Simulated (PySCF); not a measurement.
Unrelated species, one level of theory. Method used: TDDFT PBE0/def2-SVPD, vertical, gas phase, core orbitals frozen in the response in PySCF 2.14.0, density-fitted response routines. Geometries: GFN2-xTB; one conformer of each isolated species. Triplets are in the Tamm–Dancoff approximation.

Problem. Rank by computed HOMO–LUMO gap, highest first.
A. `C=CO[SiH2]Cl`
B. `P(/C=C/C)=P/C(=C)C`
C. `C(N)CN(CC)C`
D. `C#C[SiH2]CC#N`
E. `CO[Si@H](S)CS[SiH3]`

Solution. D (7.95 eV), A (7.22 eV), C (6.98 eV), E (6.71 eV), B (4.35 eV).

```
             SMILES  gap (eV)  first f ≥ 0.01 (nm)  S1 (eV)  LUMO (eV)  HOMO (eV)    S1 mainly
      C#C[SiH2]CC#N      7.95                  194     6.14      -0.65      -8.60  H-1→L (67%)
       C=CO[SiH2]Cl      7.22                  198     6.28      -0.04      -7.26    H→L (80%)
          CCN(C)CCN      6.98                  210     5.91       0.66      -6.32    H→L (98%)
CO[Si@H](S)CS[SiH3]      6.71                  225     5.42      -0.12      -6.83  H→L+1 (43%)
   C=C(C)/P=P\C=C\C      4.35                  346     3.02      -2.43      -6.78    H→L (99%)
```

H and L stand for HOMO and LUMO.

- `C#C[SiH2]CC#N`: Löwdin shares by element: HOMO carbon 65% or more, nitrogen 13% (atoms not listed hold the other 22%); LUMO carbon 54% or more, silicon 22% (atoms not listed hold the other 24%).
- `C=CO[SiH2]Cl`: Löwdin shares by element: HOMO carbon 64%, oxygen 21%; LUMO carbon 37%, silicon 18%, chlorine 14% (atoms not listed hold the other 31%).
- `CCN(C)CCN`: Löwdin shares by element: HOMO nitrogen 55% or more, carbon 22% or more (atoms not listed hold the other 23%); LUMO carbon 36% or more (atoms not listed hold the other 64%).
- `CO[Si@H](S)CS[SiH3]`: Löwdin shares by element: HOMO sulfur 68%, carbon 11% or more, silicon 8% or more; LUMO sulfur 33%, silicon 27% (atoms not listed hold the other 40%).
- `C=C(C)/P=P\C=C\C`: Löwdin shares by element: HOMO phosphorus 54%, carbon 26% or more (atoms not listed hold the other 21%); LUMO phosphorus 80%, carbon 11% or more.

Time and hardware: 5 timed runs behind this (TDDFT PBE0/def2-SVPD; inputs of 10 to 21 atoms) took 12 to 93 s of wall time each (median 41 s), on one thread of various Arm Neoverse and Intel Xeon processors (where recorded). Some hosts were shared, so the times are rough.
